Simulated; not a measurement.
One change: `C=C[O][GaH2]` becomes `C=COCC`.

PBE0-D4/def2-TZVP geometries, multiplicity 1. Each molecule was computed in one conformer, which needn't be the lowest.

Scalar relativity is left out up to krypton.

```
                             property  `C=C[O][GaH2]`
  LUMO energy (B3LYP/def2-TZVPP) / eV           -1.80
LUMO energy (ωB97M-V/def2-TZVPP) / eV            0.18
  HOMO–LUMO gap (PBE/def2-TZVPP) / eV            3.26
 HOMO–LUMO gap (PBE0/def2-TZVPP) / eV            5.15
    HOMO energy (PBE/def2-TZVPP) / eV           -5.57
   HOMO energy (PBE0/def2-TZVPP) / eV           -6.67
```

**Question.** Give the same properties after the change, and the shifts. (An estimate is asked.)

**Answer.** Computed: 
| property | `C=COCC` | shift |
| --- | --- | --- |
| LUMO energy (B3LYP/def2-TZVPP) / eV | 0.67 | 2.47 |
| LUMO energy (ωB97M-V/def2-TZVPP) / eV | 2.76 | 2.58 |
| HOMO–LUMO gap (PBE/def2-TZVPP) / eV | 5.38 | 2.12 |
| HOMO–LUMO gap (PBE0/def2-TZVPP) / eV | 7.62 | 2.47 |
| HOMO energy (PBE/def2-TZVPP) / eV | -5.48 | 0.09 |
| HOMO energy (PBE0/def2-TZVPP) / eV | -6.68 | -0.01 |

The zero-point energy changes by 141.4 kJ/mol with +12 modes.

B3LYP here is the variant with VWN-RPA as its local correlation; programs differ in this.

Positive LUMOs are unbound, so they and the gaps depend on the basis.

Wall-clock times of runs on species here (9 to 13 atoms): PBE0-D4/def2-TZVPP single point (2 runs), 2.7 to 3.2 s each; PBE0-D4/def2-TZVP vibrational analysis (2 runs), 2.3 to 2.7 min each. They ran on 2 to 4 threads of Arm Neoverse V1 or Arm Neoverse V2. The hosts were shared, so the times are rough. The program was a development build.
